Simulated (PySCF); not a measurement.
Several orderings of computed values.

All species are isolated and taken at one optimised geometry (atoms past krypton carry core potentials, spin–orbit coupling is left out). Electronic properties by PySCF.

Dipoles, sizes and rotational constants follow the conformer. The torsions of the flexible species, by atom-mapped SMILES:
- `[F:1][CH:2]([F:3])[C:4]1([C@H:5]2[CH2:6][NH:7]2)[CH2:8][CH2:9]1`: F1–C2–C4–C5 57°, C2–C4–C5–C6 91°
- `[O:1]=[CH:2][SiH2:3][Cl:4]`: O1–C2–Si3–Cl4 177°
- `[SiH3:1][NH:2][GeH2:3][CH:4]1[CH2:5][CH2:6]1`: Si1–N2–Ge3–C4 61°, N2–Ge3–C4–C5 -149°
- `[CH3:1][N:2]([CH3:3])[SiH2:4][CH:5]=[O:6]`: C1–N2–Si4–C5 -57°, N2–Si4–C5–O6 148°
- `[O:1]=[C:2]([Cl:3])[C:4]([F:5])([F:6])[F:7]`: O1–C2–C4–F5 -127°
- `[CH3:1]/[N:2]=[CH:3]/[GeH2:4][C:5]([F:6])([F:7])[F:8]`: N2–C3–Ge4–C5 112°, C3–Ge4–C5–F6 60°
- `[OH:1][SiH:2]([SiH3:3])[SiH3:4]`: H–O1–Si2–Si3 -178°

Question: Rank by lowest triplet excitation (Tamm–Dancoff), lowest first (TDA CAM-B3LYP/def2-SVPD at PBE0-D3(BJ)/def2-SVP geometries).
A. `[H][Pd]([H])(<-[S](C)C)<-[S](C)C`
B. `C=[CH][Cu]<-[PH3]`
C. `[H][Si]([H])(F)F`
D. `FC(F)C1([C@H]2CN2)CC1`

Answer: A (3.62 eV), B (3.88 eV), D (6.63 eV), C (7.95 eV).

Question: Rank by smallest rotational constant, lowest first (PBE0-D3(BJ)/def2-SVP).
A. `C/N=[CH]/[GeH2][C](F)(F)F`
B. `O=C(Cl)C(F)(F)F`
C. `C([SiH2]N(C)C)=O`
D. `C1CCCSCC1`
E. `FC(F)C1([C@H]2CN2)CC1`
F. `[SiH3][NH][GeH2][CH]1CC1`
G. `F[SiH2]F`
H. `O=C[SiH2]Cl`

Answer: A (0.697 GHz), F (0.909 GHz), E (1.160 GHz), C (1.323 GHz), D (1.427 GHz), B (1.480 GHz), H (1.836 GHz), G (6.130 GHz).

By how much do the two ends of that ranking differ?

By 5.433 GHz, between `[H][Si]([H])(F)F` and `C/N=[CH]/[GeH2][C](F)(F)F`.

Question: Rank by HOMO–LUMO gap, highest first (CAM-B3LYP/def2-SVPD at PBE0-D3(BJ)/def2-SVP geometries).
A. `CN(C)[SiH2]C=O`
B. `[H][Si]([H])(F)F`
C. `[H][Pd]([H])(<-[S](C)C)<-[S](C)C`
D. `C/N=[CH]/[GeH2][C](F)(F)F`
E. `O=C(Cl)C(F)(F)F`

Answer: B (12.55 eV), E (9.88 eV), D (8.84 eV), C (7.74 eV), A (7.53 eV).

By how much do the two ends of that ranking differ?

By 5.02 eV, between `[H][Si]([H])(F)F` and `CN(C)[SiH2]C=O`.

Question: Rank by HOMO energy, lowest first (CAM-B3LYP/def2-SVPD at PBE0-D3(BJ)/def2-SVP geometries).
A. `[H][Pd]([H])(<-[S](C)C)<-[S](C)C`
B. `C=[CH][Cu]<-[PH3]`
C. `[H][Si]([H])(F)F`
D. `C/N=[CH]/[GeH2][C](F)(F)F`
E. `CN(C)[SiH2]C=O`

Answer: C (-11.49 eV), D (-8.90 eV), E (-7.96 eV), B (-7.29 eV), A (-7.01 eV).

Give the two extremes of that set in hartree.

`[H][Si]([H])(F)F`: -0.422 Eh; `[H][Pd]([H])(<-[S](C)C)<-[S](C)C`: -0.257 Eh.

Question: Rank by electronic spatial extent ⟨r²⟩ about the centre of nuclear charge, highest first (CAM-B3LYP/def2-SVPD at PBE0-D3(BJ)/def2-SVP geometries).
A. `C=[CH][Cu]<-[PH3]`
B. `[H][Si]([H])(F)F`
C. `CN(C)[SiH2]C=O`
D. `FC(C(Cl)=O)(F)F`
E. `FC(F)C1([C@H]2CN2)CC1`
F. `C/N=[CH]/[GeH2][C](F)(F)F`
G. `O[SiH]([SiH3])[SiH3]`

Answer: F (1606 bohr²), E (1120 bohr²), C (932 bohr²), G (896 bohr²), A (827 bohr²), D (767 bohr²), B (212 bohr²).

Question: Rank by dipole moment, highest first (CAM-B3LYP/def2-SVPD at PBE0-D3(BJ)/def2-SVP geometries).
A. `[H][Si]([H])(F)F`
B. `C=[CH][Cu]<-[PH3]`
C. `FC(F)(F)C(Cl)=O`
D. `N(=[CH]\[GeH2][C](F)(F)F)/C`
E. `O[SiH]([SiH3])[SiH3]`
F. `[SiH2](C=O)N(C)C`

Answer: B (6.12 D), F (3.39 D), D (2.85 D), A (1.83 D), E (1.19 D), C (0.93 D).

Give the two extremes of that set in atomic units.

`O=C(Cl)C(F)(F)F`: 0.37 au; `C=[CH][Cu]<-[PH3]`: 2.41 au.

Wall time of the runs: PBE0-D3(BJ)/def2-SVP geometry optimisation (8 runs, 5 to 19 atoms), 3.3 s to 5.6 min each; TDDFT CAM-B3LYP/def2-SVPD (8 runs, 5 to 21 atoms), 4.2 s to 8.7 min each. They ran on one thread of various Arm Neoverse and Intel Xeon processors (where recorded). Each time covers all that its run computed. Some hosts were shared with other jobs.
